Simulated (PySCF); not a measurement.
H$_{3}$Si, charge +1, singlet, at a GFN2-xTB geometry (a state made from the parent by changing its charge), with bond 2-1 at 1.3 times its length; PySCF with SVWN5/def2-SVP.

PySCF was given this input:
```python
from pyscf import gto, scf, dft

mol = gto.Mole()
mol.atom = '''
    Si   -0.000000    0.000000    0.000000
    H    -0.812050    1.722517   -0.002276
    H     1.458967   -0.122009   -0.048824
    H    -0.834313   -1.203004    0.050575
'''
mol.basis = 'def2-svp'
mol.charge = 1
mol.spin = 0
mol.verbose = 4
mol.build()

mf = dft.RKS(mol)
mf.xc = 'lda,vwn'
mf.diis = False
mf.damp = 0.3
mf.diis_start_cycle = 200
mf.max_cycle = 150
mf.kernel()
```

The log (banner, timings and long lists left out):

```
PySCF version 2.14.0

[INPUT] verbose = 4
[INPUT] num. atoms = 4
[INPUT] num. electrons = 16
[INPUT] charge = 1
[INPUT] spin (= nelec alpha-beta = 2S) = 0
[INPUT] symmetry False subgroup None
[INPUT] Mole.unit = angstrom
[INPUT] Symbol           X                Y                Z      unit          X                Y                Z       unit  Magmom
[INPUT]  1 Si     0.000000000000   0.000000000000   0.000000000000 AA    0.000000000000   0.000000000000   0.000000000000 Bohr   0.0
[INPUT]  2 H     -0.812050000000   1.722517000000  -0.002276000000 AA   -1.534552099453   3.255085374907  -0.004301016660 Bohr   0.0
[INPUT]  3 H      1.458967000000  -0.122009000000  -0.048824000000 AA    2.757048054778  -0.230563594732  -0.092263988306 Bohr   0.0
[INPUT]  4 H     -0.834313000000  -1.203004000000   0.050575000000 AA   -1.576623072164  -2.273348086756   0.095572898750 Bohr   0.0

nuclear repulsion = 14.5754236225294
number of shells = 17
number of NR pGTOs = 57
number of NR cGTOs = 33
basis = def2-svp
ecp = {}

******** <class 'pyscf.dft.rks.RKS'> ********
method = RKS
initial guess = minao
damping factor = 0.3
level_shift factor = 0
DIIS disabled
SCF conv_tol = 1e-09
SCF conv_tol_grad = None
SCF max_cycles = 150
direct_scf = True
direct_scf_tol = 1e-13
XC library pyscf.dft.libxc version 7.1.2
    S. Lehtola, C. Steigemann, M. J. T. Oliveira, and M. A. L. Marques,  SoftwareX 7, 1–5 (2018)
XC functionals = lda,vwn
    P. A. M. Dirac,  Math. Proc. Cambridge Philos. Soc. 26, 376 (1930)
    F. Bloch,  Z. Phys. 57, 545 (1929)
    S. H. Vosko, L. Wilk, and M. Nusair,  Can. J. Phys. 58, 1200 (1980)
radial grids:
    Treutler-Ahlrichs [JCP 102, 346 (1995); DOI:10.1063/1.469408] (M4) radial grids

becke partition: Becke, JCP 88, 2547 (1988); DOI:10.1063/1.454033
pruning grids: <function nwchem_prune>
grids dens level: 3
symmetrized grids: False
atomic radii adjust function: <function treutler_atomic_radii_adjust>
small_rho_cutoff = 0
Set gradient conv threshold to 3.16228e-05
Initial guess from minao.
tot grids = 48608
init E= -289.695652493467
  HOMO = -0.304003775154451  LUMO = -0.15374707984165  gap/eV = 4.08869
cycle= 1 E= -289.575751704938  delta_E= 0.12  |g|= 0.222  |ddm|=  1.6
  HOMO = -0.497095303127332  LUMO = -0.36968721215431  gap/eV = 3.46695
cycle= 2 E= -289.593102587613  delta_E= -0.0174  |g|= 0.0858  |ddm|= 0.577
  HOMO = -0.537215969394169  LUMO = -0.39470662676969  gap/eV = 3.87788
cycle= 3 E= -289.595361361337  delta_E= -0.00226  |g|= 0.0464  |ddm|= 0.215
  HOMO = -0.548288045441063  LUMO = -0.418934873711142  gap/eV = 3.51988
cycle= 4 E= -289.596032348698  delta_E= -0.000671  |g|= 0.0308  |ddm|= 0.137
  HOMO = -0.554257418575198  LUMO = -0.416437740388093  gap/eV = 3.75026
cycle= 5 E= -289.596334774193  delta_E= -0.000302  |g|= 0.021  |ddm|= 0.0894
  HOMO = -0.5534591196539  LUMO = -0.421820961091427  gap/eV = 3.58206
cycle= 6 E= -289.596475113856  delta_E= -0.00014  |g|= 0.0145  |ddm|= 0.0618
  HOMO = -0.55517626068289  LUMO = -0.419312306343322  gap/eV = 3.69705
cycle= 7 E= -289.596543979809  delta_E= -6.89e-05  |g|= 0.0101  |ddm|= 0.0428
  HOMO = -0.554273137101892  LUMO = -0.421383038697449  gap/eV = 3.61612
cycle= 8 E= -289.596576947119  delta_E= -3.3e-05  |g|= 0.00703  |ddm|= 0.0298
  HOMO = -0.555000553640542  LUMO = -0.420049895875115  gap/eV = 3.67219
cycle= 9 E= -289.59659305608  delta_E= -1.61e-05  |g|= 0.0049  |ddm|= 0.0207
  HOMO = -0.554519039489221  LUMO = -0.421007668131055  gap/eV = 3.63303
cycle= 10 E= -289.596600822687  delta_E= -7.77e-06  |g|= 0.00341  |ddm|= 0.0144
  HOMO = -0.554862473546548  LUMO = -0.420350569618063  gap/eV = 3.66026
cycle= 11 E= -289.596604603517  delta_E= -3.78e-06  |g|= 0.00237  |ddm|= 0.01
  HOMO = -0.554625326716971  LUMO = -0.420810967108304  gap/eV = 3.64127
cycle= 12 E= -289.596606431957  delta_E= -1.83e-06  |g|= 0.00165  |ddm|= 0.00699
  HOMO = -0.554791077747736  LUMO = -0.420491318633834  gap/eV = 3.65448
cycle= 13 E= -289.596607320324  delta_E= -8.88e-07  |g|= 0.00115  |ddm|= 0.00487
  HOMO = -0.55467578219207  LUMO = -0.42071421513371  gap/eV = 3.64528
cycle= 14 E= -289.596607750565  delta_E= -4.3e-07  |g|= 0.000801  |ddm|= 0.00339
  HOMO = -0.554756101593474  LUMO = -0.420559102941373  gap/eV = 3.65169
cycle= 15 E= -289.596607959401  delta_E= -2.09e-07  |g|= 0.000558  |ddm|= 0.00236
  HOMO = -0.554700168878161  LUMO = -0.420667159011281  gap/eV = 3.64722
cycle= 16 E= -289.596608060611  delta_E= -1.01e-07  |g|= 0.000389  |ddm|= 0.00164
  HOMO = -0.554739116616978  LUMO = -0.420591926030417  gap/eV = 3.65033
cycle= 17 E= -289.596608109714  delta_E= -4.91e-08  |g|= 0.000271  |ddm|= 0.00115
  HOMO = -0.554711991464397  LUMO = -0.420644323309418  gap/eV = 3.64817
cycle= 18 E= -289.596608133521  delta_E= -2.38e-08  |g|= 0.000188  |ddm|= 0.000798
  HOMO = -0.554730879443834  LUMO = -0.42060783746083  gap/eV = 3.64967
cycle= 19 E= -289.596608145067  delta_E= -1.15e-08  |g|= 0.000131  |ddm|= 0.000556
  HOMO = -0.554717725320418  LUMO = -0.420633246836567  gap/eV = 3.64862
cycle= 20 E= -289.596608150667  delta_E= -5.6e-09  |g|= 9.14e-05  |ddm|= 0.000387
  HOMO = -0.554726885201849  LUMO = -0.420615552735344  gap/eV = 3.64936
cycle= 21 E= -289.596608153382  delta_E= -2.72e-09  |g|= 6.36e-05  |ddm|= 0.000269
  HOMO = -0.554720506191334  LUMO = -0.420627874884935  gap/eV = 3.64885
cycle= 22 E= -289.596608154698  delta_E= -1.32e-09  |g|= 4.43e-05  |ddm|= 0.000188
  HOMO = -0.554724948321051  LUMO = -0.420619294069697  gap/eV = 3.64920
cycle= 23 E= -289.596608155337  delta_E= -6.4e-10  |g|= 3.09e-05  |ddm|= 0.000131
  HOMO = -0.554720529217378  LUMO = -0.420627830657873  gap/eV = 3.64885
Extra cycle  E= -289.59660815472  delta_E= 6.18e-10  |g|= 4.39e-05  |ddm|= 0.00013
converged SCF energy = -289.59660815472
```
